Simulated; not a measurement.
Effect of the nuclear size on the hassium ion Hs2+, [Rn] 5f14 6d5 7s1. All-electron calculation, Dirac Kohn-Sham, PBE, spin-unpolarised, spherical densities, finite nucleus; open shells fill j = l - 1/2 first; Fermi nuclear charge, rms radius 5.97 fm. Program: a radial shooting solver on a logarithmic mesh with Libxc functionals. The rms radius is varied about that value; shifts are against it.

| rms radius (fm) | total energy shift (eV) | density at nucleus (e/bohr^3) | 1s1/2 shift (meV) | 2s1/2 shift (meV) | 6s1/2 shift (meV) | 6p1/2 shift (meV) | 7s1/2 shift (meV) | 6d5/2 shift (meV) | 7p1/2 (empty) shift (meV) |
|---|---|---|---|---|---|---|---|---|---|
| 5.0298 | -524 | 2.84e+07 | -190000 | -38600 | -172 | -18.1 | -23.3 | 4.94 | -1.04 |
| 5.5191 | -252 | 2.627e+07 | -91600 | -18600 | -82.9 | -8.74 | -11.2 | 2.38 | -0.501 |
| 5.9666 | 0 | 2.46e+07 | 0.000 | 0.000 | 0.000 | 0.000 | 0.000 | 0.000 | 0.000 |
| 6.4678 | 286 | 2.298e+07 | 104000 | 21100 | 93.9 | 9.97 | 12.7 | -2.70 | 0.576 |
| 6.7124 | 427 | 2.227e+07 | 155000 | 31400 | 140 | 14.9 | 18.9 | -4.03 | 0.862 |

Slopes of the eigenvalues against <r^2> in GHz/fm^2, as finite differences over the two radii next to the reference (eigenvalue slopes, not the field-shift constants of lines): 1s1/2 4160000, 2s1/2 843000, 6s1/2 3760, 6p1/2 398, 7s1/2 508, 6d5/2 -108, 7p1/2 (empty) 22.9.

Time and hardware: 5 timed runs behind this took 0.17 to 0.2 s of wall time each (median 0.18 s), on one thread (processor not recorded).
